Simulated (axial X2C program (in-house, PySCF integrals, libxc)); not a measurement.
## A run on RbBh⁻ that gave no curve

A calculation with an in-house all-electron X2C program for linear molecules (integrals from PySCF) was to scan the bond of RbBh⁻, spin-free and two-component.

The run was started with this input:
```json
{"zs": [107, 37], "q": -1, "bas": ["dyall-av2z", "dyall-av2z"], "levels": ["PBE0", "HF", "LDA", "r2SCAN"], "cc": false, "r0": 3.51, "npts": 10, "nst": 2, "ntry": 6}
```
```bash
python so2c.py task.json out
```

Keys: zs atomic numbers; q charge; bas basis sets; levels methods; cc coupled cluster on or off; r0 starting distance in Å; npts points on the curve; nst determinants followed; ntry starts of the search. HF also brings MP2.

Outcome:

No determinant converged under both Hamiltonians within the starts and the time share of the PBE0 search, so no state could be followed. This does not show that the molecule is unbound.
